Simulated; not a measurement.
Effect of the nuclear size on the francium ion Fr+, [Rn]. Method: Dirac Kohn-Sham, PBE, spin-unpolarised, spherical densities, finite nucleus; Fermi nuclear charge, rms radius 5.6951 fm; computed with a radial shooting solver on a logarithmic mesh with Libxc functionals. The rms radius is varied about that value; shifts are against it.

rms radius (fm)  total energy shift (eV)  density at nucleus (e/bohr^3)  1s1/2 shift (meV)  2s1/2 shift (meV)  5p1/2 shift (meV)  6s1/2 shift (meV)  6p1/2 shift (meV)  6p3/2 shift (meV)  7s1/2 (empty) shift (meV)
4.6928                             -72.3                      4.499e+06             -28400              -4540             -0.443              -10.3              0.305              0.901                      -1.36
5.2623                             -32.1                       4.25e+06             -12600              -2020             -0.200              -4.57              0.135              0.400                     -0.604
5.6951                                 0                      4.087e+06              0.000              0.000              0.000              0.000              0.000              0.000                      0.000
6.071                               28.9                      3.959e+06              11400               1810              0.185               4.11             -0.121             -0.360                      0.543
7.0164                               106                      3.683e+06              41500               6630              0.694               15.0             -0.440              -1.32                       1.98

Slopes of the eigenvalues against <r^2> in GHz/fm^2, as finite differences over the two radii next to the reference (eigenvalue slopes, not the field-shift constants of lines): 1s1/2 632000, 2s1/2 101000, 5p1/2 10.1, 6s1/2 229, 6p1/2 -6.76, 6p3/2 -20.0, 7s1/2 (empty) 30.3.

Time and hardware: 5 timed runs behind this took 0.19 to 0.2 s of wall time each (median 0.19 s), on one thread (processor not recorded).
